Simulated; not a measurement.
A set of 12 reactions (ligand exchange), with CCSD(T)/CBS values in kJ/mol:

| reaction | ΔE |
| --- | --- |
| `[NH2][GeH]` + `O[SiH3]` → `[SiH3][O][GeH]` + NH₃ | -11.2 |
| `CC[SiH2][SbH2]` + `O[SiH3]` → `CC[SiH2]O[SiH3]` + `[SbH3]` | -72.7 |
| `CO[Si](O)(O)O[SiH3]` + `[OH][GeH2][SiH3]` → `[SiH3][O][GeH2][SiH3]` + `CO[Si](O)(O)O` | 7.6 |
| `N[BH][SnH3]` + `[SiH3][SeH]` → `NB[Se][SiH3]` + `[SnH4]` | -61.1 |
| `OB(F)O[SiH3]` + `C[NH][AlH][F]` → `C[N]([SiH3])[AlH][F]` + `OB(O)F` | 38.6 |
| `B[SiH](F)OC` + `NCS` → `BNCS` + `CO[SiH2]F` | -188.8 |
| `F[Si]([SiH3])([SiH3])Cl` + `CC(=N)Cl` → `C/C(Cl)=N\[SiH3]` + `F[SiH]([SiH3])Cl` | -32.0 |
| `[F][Mg][SH]` + H₂S → `[SH][Mg][SH]` + H–F | 42.4 |
| `C[SiH]1[O][Al]1[TeH]` + `N[AsH2]` → `N[AsH][TeH]` + `C[SiH]1[O][AlH]1` | 58.6 |
| `CN[SiH2]CN` + CH₃OH → `CO[SiH2]CN` + CH₃NH₂ | -44.8 |
| `O[SiH2]N[Si](O)(F)F` + `[SiH3][SeH]` → `O[SiH2][Se][SiH3]` + `N[Si](O)(F)F` | -1.4 |
| `BBC[SiH3]` + `[OH][AlH2]` → `BB[O][AlH2]` + `C[SiH3]` | -104.1 |

Isolated molecules relaxed with PBE0-D4/def2-TZVP; ΔE leaves out vibrations. CBS: MP2 limit from def2 TZ/QZ plus the TZ coupled-cluster correction, frozen cores. This one scheme is used for every species. DFT in def2-TZVPP. def2 core potentials past Kr. For As, Ge, Mg, Sb, Se, Sn, Te outer-core shells are correlated without core-valence functions, which leaves a few kJ/mol of doubt a bond. Scalar relativity is left out up to krypton. One conformer a species, not always the lowest.

(1) Give the mean, mean absolute and largest difference (level minus CCSD(T)/CBS, kJ/mol) for: PBE0-D4, ωB97X-V, ωB97M-V, B2PLYP, r2SCAN, HF/def2-TZVPP, MP2/def2-TZVPP, SCS-MP2/def2-TZVPP, CCSD/def2-TZVPP, MP2/def2-QZVPP, SCS-MP2/def2-QZVPP, HF/CBS(def2), MP2/CBS(def2), CCSD/CBS(def2). (Estimate.)

The largest T1 diagnostic in the set is 0.015, for `[NH2][GeH]` (customary mark 0.02).

CCSD(T)/CBS is a level of theory with its own doubt, and the functionals carry their triple-zeta basis error, so these figures describe this set and don't rank the functionals.

## Answers

(1) The program gave:
```json
{"level": "PBE0-D4", "mean": "0.9", "mean absolute": "4.6", "largest": "11.8"}
{"level": "ωB97X-V", "mean": "0.0", "mean absolute": "3.0", "largest": "-7.4"}
{"level": "ωB97M-V", "mean": "-1.3", "mean absolute": "2.8", "largest": "-7.4"}
{"level": "B2PLYP", "mean": "-1.8", "mean absolute": "4.7", "largest": "-8.7"}
{"level": "r2SCAN", "mean": "-0.4", "mean absolute": "2.8", "largest": "-6.3"}
{"level": "HF/def2-TZVPP", "mean": "-4.3", "mean absolute": "11.6", "largest": "-31.5"}
{"level": "MP2/def2-TZVPP", "mean": "-2.4", "mean absolute": "3.2", "largest": "-10.1"}
{"level": "SCS-MP2/def2-TZVPP", "mean": "-2.5", "mean absolute": "4.9", "largest": "-10.9"}
{"level": "CCSD/def2-TZVPP", "mean": "-0.4", "mean absolute": "3.4", "largest": "-10.8"}
{"level": "MP2/def2-QZVPP", "mean": "-2.1", "mean absolute": "3.0", "largest": "-10.6"}
{"level": "SCS-MP2/def2-QZVPP", "mean": "-2.1", "mean absolute": "4.0", "largest": "-11.7"}
{"level": "HF/CBS(def2)", "mean": "-4.3", "mean absolute": "12.6", "largest": "-33.9"}
{"level": "MP2/CBS(def2)", "mean": "-1.8", "mean absolute": "3.3", "largest": "-10.0"}
{"level": "CCSD/CBS(def2)", "mean": "0.1", "mean absolute": "1.9", "largest": "-4.2"}
```

Wall-clock times of runs on species here (2 to 15 atoms): PBE0-D4/def2-TZVPP single point (46 runs), 0.15 to 6 s each on 2 to 4 threads, plus one NVIDIA H100 GPU for 3 of the runs; wB97X-V/def2-TZVPP single point (46 runs), 0.4 to 18 s each on 2 to 4 threads, plus one NVIDIA H100 GPU for 3 of the runs; wB97M-V/def2-TZVPP single point (46 runs), 0.55 to 25 s each on 2 to 4 threads, plus one NVIDIA H100 GPU for 3 of the runs; MP2/def2-QZVPP single point (35 runs), 4.2 to 52 s each on 2 to 4 threads, plus one NVIDIA H100 GPU for 3 of the runs; PBE0-D4/def2-TZVP relaxation (45 runs), 0.6 s to 2.6 min each on 2 to 4 threads, plus one NVIDIA H100 GPU for 3 of the runs; PBE0-D4/def2-TZVP vibrational analysis (35 runs), 1.2 s to 4.2 min each on 2 to 4 threads. They ran on various AMD EPYC, Arm Neoverse and Intel Xeon processors (where recorded). Some hosts and some GPUs were shared, and the program was a development build.
